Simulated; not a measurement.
Reactions of CH5BOSi (`B[SiH2]C=O`).

Isolated molecules relaxed with PBE0-D4/def2-TZVP; ΔE leaves out vibrations. CCSD(T)/CBS is the MP2 limit (def2-TZVPP, def2-QZVPP) plus CCSD(T) − MP2 in def2-TZVPP, frozen cores. This one scheme is used for every species. DFT in def2-TZVPP. For As, Br outer-core shells are correlated without core-valence functions, which leaves a few kJ/mol of doubt a bond. Scalar relativity is left out up to krypton. Each species was taken in one conformer, which may not be the lowest. Close contacts that the SMILES don't draw, and that count in the energies: H···B 1.36 Å in `B[As](C)[SiH3]`.

```csv
reaction,ωB97X-V (kcal/mol),B2PLYP (kcal/mol),ωB97M-V (kcal/mol),CCSD(T)/CBS(def2) (kcal/mol)
`B[SiH2]C=O` + HBr → `O=C[SiH2]Br` + BH₃,-25.4,-26.1,-26.4,-26.2
`B[SiH2]C=O` → `B1OC[SiH2]1`,-38.7,-36.7,-39.5,-38.9
`B[SiH2]C=O` + `C[SiH2]BO` → `B[SiH2]B[SiH2]C` + `O=CO`,19.1,21.5,20.6,20.7
`B[SiH2]C=O` + HCl → `O=C[SiH2]Cl` + BH₃,-26.1,-26.8,-27.0,-26.2
`B[SiH2]C=O` + `C#CSCN` → `B[SiH2]CN` + `C#CSC=O`,-6.0,-6.4,-6.0,-5.8
`B[SiH2]C=O` + `C[As](C)[SiH3]` → `B[As](C)[SiH3]` + `C[SiH2]C=O`,-21.4,-21.0,-23.8,-23.0
`B[SiH2]C=O` + HCl → `B[SiH2]Cl` + `C=O`,-26.9,-26.8,-26.8,-26.7
`B[SiH2]C=O` + NH₃ → `B[SiH2]N` + `C=O`,-13.9,-14.0,-13.9,-13.7
`B[SiH2]C=O` → `[SiH3]C1BO1`,-31.6,-31.0,-33.1,-31.7
`B[SiH2]C=O` + NH₃ → `N[SiH2]C=O` + BH₃,-15.9,-16.3,-16.7,-15.6
```

Largest T1 diagnostic: 0.017, for `C#CSC=O`.

Wall times of runs on species here (2 to 15 atoms): PBE0-D4/def2-TZVPP single point (22 runs), 0.2 to 4.2 s each; B97M-V/def2-TZVPP single point (20 runs), 0.7 to 14 s each; MP2/def2-QZVPP single point (16 runs), 7.5 to 35 s each; PBE0-D4/def2-TZVP vibrational analysis (20 runs), 1.5 s to 3.7 min each. They ran on 2 to 4 threads of various AMD EPYC, Arm Neoverse and Intel Xeon processors (where recorded). Some hosts were shared, and the program was a development build.
